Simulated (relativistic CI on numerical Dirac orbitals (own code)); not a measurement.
## Ts CIII: sensitivity of the levels to the model

Base calculation: Dirac-Coulomb-Breit CI, orbitals from a KLI potential per configuration, model QED, unscaled Slater integrals.

CI space (outside the closed core [Ne]): 3s2 3p3, 3s2 3p2 3d, 3s 3p4, 3s2 3p 3d2, 3p5, 3s 3p3 3d, 3p3 3d2, 3s 3p2 3d2, 3p4 3d, 3s2 3p 3d 4s, 3s2 3p2 4s, 3s2 3p 3d 4p, 3s2 3p2 4p, 3s 3p2 3d 4s, 3s2 3p2 4d, 3s2 3p2 4f. Levels of other configurations are missing.

The lowest level and the first level of each name with at least 55 % of one term (blank where a level has no safe partner in the second run):

```json
{"Level": "3s2 3p3 2P°_3/2", "Base (eV)": "0.00", "Shift (eV)": "0.00"}
{"Level": "3s2 3p3 4S°_3/2", "Base (eV)": "3841.92", "Shift (eV)": "+0.52"}
{"Level": "3s2 3p3 2D°_5/2", "Base (eV)": "3857.71", "Shift (eV)": "+1.39"}
{"Level": "3s2 3p3 2P°_1/2", "Base (eV)": "3888.34", "Shift (eV)": "+2.94"}
{"Level": "3s 3p4 4P_5/2", "Base (eV)": "4183.41", "Shift (eV)": "+8.15"}
{"Level": "3s2 3p2 3d 4D_1/2", "Base (eV)": "4255.75", "Shift (eV)": "-2.66"}
{"Level": "3s2 3p2 3d 2G_7/2", "Base (eV)": "4264.11", "Shift (eV)": "-1.55"}
{"Level": "3s2 3p2 3d 2G_9/2", "Base (eV)": "4929.65", "Shift (eV)": "-1.25"}
{"Level": "3s2 3p2 3d 2F_7/2", "Base (eV)": "4975.88", "Shift (eV)": "-0.43"}
{"Level": "3s2 3p 3d2 2H°_9/2", "Base (eV)": "5374.48", "Shift (eV)": "-4.04"}
```

At this charge energies of transitions that change n are usually good to better than 1 %, and those within a shell (Δn = 0) to a few per cent.

(1) One thing was changed in a second run, which moved the levels as shown. Which?
A. valence Slater integrals scaled by 0.9
B. configuration mixing switched off
C. Breit term removed
D. QED terms removed

Answers

(1) B. Configuration mixing switched off. Without mixing, levels that were pushed by configurations of the same parity and J return to their single-configuration places.

LS names give the leading component of a level, which can be under half, so a name can repeat, a term be missing and a line seem to break the LS rules.

Of two timed runs behind this, the shorter took 0.49 s of wall time and the longer 0.55 s, on one thread (processor not recorded).
